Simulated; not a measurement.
```yaml
crystal:
  periodic: [false, false, false]
  atoms:
    - {symbol: Au, position_ang: [-0.916614, -0.805048, 0.193094]}
    - {symbol: O, position_ang: [1.236296, -0.440771, 0.088059]}
    - {symbol: C, position_ang: [1.851831, 0.673890, 0.155106]}
    - {symbol: C, position_ang: [3.363533, 0.607109, 0.063722]}
    - {symbol: C, position_ang: [1.249703, 1.951382, 0.304532]}
    - {symbol: C, position_ang: [-0.127960, 2.191729, 0.404477]}
    - {symbol: C, position_ang: [-0.542392, 3.678381, 0.555486]}
    - {symbol: F, position_ang: [-0.135602, 4.397816, -0.519717]}
    - {symbol: F, position_ang: [0.039029, 4.228498, 1.650229]}
    - {symbol: F, position_ang: [-1.869565, 3.816675, 0.672829]}
    - {symbol: O, position_ang: [-1.099534, 1.371448, 0.388926]}
    - {symbol: H, position_ang: [3.684459, -0.438182, -0.096598]}
    - {symbol: H, position_ang: [3.822936, 0.993064, 0.997511]}
    - {symbol: H, position_ang: [3.734549, 1.242255, -0.766762]}
    - {symbol: H, position_ang: [1.917405, 2.823520, 0.345137]}
    - {symbol: C, position_ang: [-2.660300, -1.961333, 0.197058]}
    - {symbol: C, position_ang: [-1.523043, -2.821745, 0.032890]}
    - {symbol: C, position_ang: [-1.170155, -3.495410, -1.272607]}
    - {symbol: H, position_ang: [-3.302804, -1.728590, -0.671184]}
    - {symbol: H, position_ang: [-3.157113, -1.880191, 1.179057]}
    - {symbol: H, position_ang: [-1.155775, -3.345754, 0.936175]}
    - {symbol: H, position_ang: [-0.074019, -3.618626, -1.382447]}
    - {symbol: H, position_ang: [-1.619612, -4.512426, -1.307537]}
    - {symbol: H, position_ang: [-1.545265, -2.927671, -2.147465]}
basis:
  gaussian: {orbitals: def2-TZVP}
magnetization: {spin_polarized: true, initial_magnetization: 2}
hamiltonian: {xc: pbe0, dispersion: d4}
scf: {omitted_lower_state_checks: [starts]}
output: {orbitals: {seedname: orbitals}}
```

```sh
$ dft run in.yaml --threads 6 --pin off --events-out ev --progress --plain --max-ram 7833MiB
```

Q: Does this run fit into the memory that it is given?

A: No. It has 503 basis functions, and the program plans for 8.22 GiB where 7.64 GiB are given.

The PBE0-D4/def2-TZVP single point behind this (24 atoms in its input) lasted 14 s of wall time on 6 threads of Intel Xeon at 2.5 GHz. The host was shared with other jobs. The program was a development build.
